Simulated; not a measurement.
Species: Np2+. Configuration: [Hg] 5f5 6p5 7p1 (not the ground configuration).

All-electron calculation, scalar-relativistic Kohn-Sham, MS2 meta-GGA, spin-polarised, spherical densities, finite nucleus; open shells are filled with parallel spins first (spin-orbit coupling, left out, can overturn this in heavy ions); meta-GGA in the generalised Kohn-Sham scheme; Fermi nuclear charge, rms radius 5.7436 fm. Program: a radial shooting solver on a logarithmic mesh with Libxc functionals.

Energy parts (eV):
part                       energy
total                  -782228.90
kinetic                 922928.29
electron-nucleus      -1981480.99
Hartree                 289357.44
exchange-correlation    -13033.63

Orbitals (lengths in bohr, moments of r in powers of bohr; <r^-3> diverges for s and p1/2; r(max) is where P^2 peaks; r(90%) holds 90 % of the orbital's charge):
| orbital | occ. | eigenvalue (eV) | <r^-3> | r(90%) | r(max) |
|---|---|---|---|---|---|
| 1s up | 1 | -119109.7 | - | 0.0249 | 0.007966 |
| 1s down | 1 | -119109.7 | - | 0.0249 | 0.007966 |
| 2s up | 1 | -22390.04 | - | 0.0881 | 0.04748 |
| 2s down | 1 | -22390.01 | - | 0.0881 | 0.04748 |
| 2p up | 3 | -18538.06 | 49730 | 0.0862 | 0.04071 |
| 2p down | 3 | -18538.01 | 49730 | 0.0862 | 0.04071 |
| 3s up | 1 | -5690.329 | - | 0.214 | 0.1344 |
| 3s down | 1 | -5689.961 | - | 0.214 | 0.1344 |
| 3p up | 3 | -4621.559 | 12110 | 0.224 | 0.1375 |
| 3p down | 3 | -4621.128 | 12110 | 0.224 | 0.1375 |
| 3d up | 5 | -3707.520 | 1332 | 0.211 | 0.1126 |
| 3d down | 5 | -3707.140 | 1332 | 0.211 | 0.1126 |
| 4s up | 1 | -1474.699 | - | 0.449 | 0.2994 |
| 4s down | 1 | -1474.404 | - | 0.449 | 0.2994 |
| 4p up | 3 | -1125.026 | 3199 | 0.489 | 0.3202 |
| 4p down | 3 | -1124.761 | 3198 | 0.489 | 0.3203 |
| 4d up | 5 | -777.1283 | 321.9 | 0.520 | 0.3233 |
| 4d down | 5 | -776.7765 | 321.8 | 0.520 | 0.3233 |
| 4f up | 7 | -411.3038 | 72.20 | 0.538 | 0.2806 |
| 4f down | 7 | -410.7307 | 72.21 | 0.537 | 0.2807 |
| 5s up | 1 | -340.6279 | - | 0.923 | 0.6212 |
| 5s down | 1 | -339.3285 | - | 0.921 | 0.6208 |
| 5p up | 3 | -232.9420 | 753.3 | 1.05 | 0.6907 |
| 5p down | 3 | -231.1655 | 758.7 | 1.04 | 0.6897 |
| 5d up | 5 | -120.2482 | 61.91 | 1.26 | 0.7801 |
| 5d down | 5 | -117.6230 | 62.85 | 1.25 | 0.7768 |
| 6s up | 1 | -66.5164 | - | 2.04 | 1.324 |
| 6s down | 1 | -62.8614 | - | 2.06 | 1.326 |
| 6p up | 3 | -40.6864 | 123.0 | 2.52 | 1.577 |
| 6p down | 2 | -37.5472 | 117.4 | 2.56 | 1.590 |
| 5f up | 5 | -20.4470 | 6.073 | 2.22 | 1.032 |
| 5f down | 0 | -16.9024 | 6.064 | 2.30 | 1.025 |
| 7p up | 1 | -11.9220 | 18.78 | 6.03 | 3.974 |

The highest occupied level is 7p up at -11.922 eV. The configuration is held as typed, so some empty levels lie below it. The density falls to 0.001 e/bohr^3 at r = 4.76 bohr.

Timing: the run behind this took 0.41 s on one thread (processor not recorded).
